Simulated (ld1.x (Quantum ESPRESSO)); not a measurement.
The numbers below are computed, except where a source is named.
# Pseudopotentials across the periodic table

Generated with ld1.x 7.5 (TM, RRKJ, ultrasoft, PAW), atompaw 4.2 or ONCVPSP 4.0.1. The cutoff is in Ry: for ld1.x and atompaw files where the sum of valence levels is converged to 10 mRy in a Bessel basis, for ONCV files where the hardest occupied wave has 1 mHa per electron of residual kinetic energy. The error is the largest all-electron minus pseudo excitation energy over each file’s own four to seven test configurations (ionisations up to +4, promotions, holes and added fractions of an electron), all of which were solved. The labels leave out finer settings (local radius, basis sizes, second energies), which also bear on the numbers. Spin-polarised tests are not counted. The rows are a selection from randomly drawn settings: files with unsolved tests, undetermined cutoffs or missed reference levels are left out.

```csv
element,potential,cutoff (Ry),largest error (meV),bound ghosts
He,"TM, LDA (PZ), scalar-relativistic, rc 0.85/0.80 (sp), local smoothed, core correction no, reference 1s2",80,+27,none
Li,"RRKJ, Wu–Cohen, scalar-relativistic, rc 0.70/4.20/3.25 (spd), local s, core correction no, reference 1s2 2s0 2p1",160,+154,none
P,"RRKJ, PBE, scalar-relativistic, rc 1.35/1.20/1.45 (spd), local smoothed, core correction yes, reference 3s2 3p3",70,+156,none
Cl,"TM, LDA (PZ), scalar-relativistic, rc 1.15/1.25 (sp), local p, core correction no, reference 3s2 3p5",55,+314,none
Ge,"TM, Wu–Cohen, scalar-relativistic, rc 1.60/2.35/2.50 (spd), local s, core correction no, reference 4s2 4p2",30,+42,none
Gd,"RRKJ, PBE, scalar-relativistic, rc 2.05/2.30/2.55/2.05 (spdf), local s, core correction no, reference 5s2 5p6 5d0 6s0 6p0",30,+2949,none
Rn,"TM semilocal, LDA (PZ), scalar-relativistic, rc 1.55/2.20 (sp), local p, core correction yes, reference 6s2 6p5.5",40,-163,none
```

Task: Fill in the row for Ni: RRKJ, PBE, scalar-relativistic, rc 1.55/2.90/1.00 (spd), local s, core correction no, reference 3d8 4s2 4p0.

Result: cutoff 180 Ry, largest error -288 meV, bound ghosts: none.

Task: Fill in the row for Al: TM, Wu–Cohen, non-relativistic, rc 1.70/2.80/2.65 (spd), local smoothed, core correction no, reference 3s2 3p1.

Result: cutoff 10 Ry, largest error +14 meV, bound ghosts: none.

Time and hardware: 9 timed runs behind this took 0.39 to 1.8 s of wall time each (median 1.1 s), on one thread (processor not recorded).
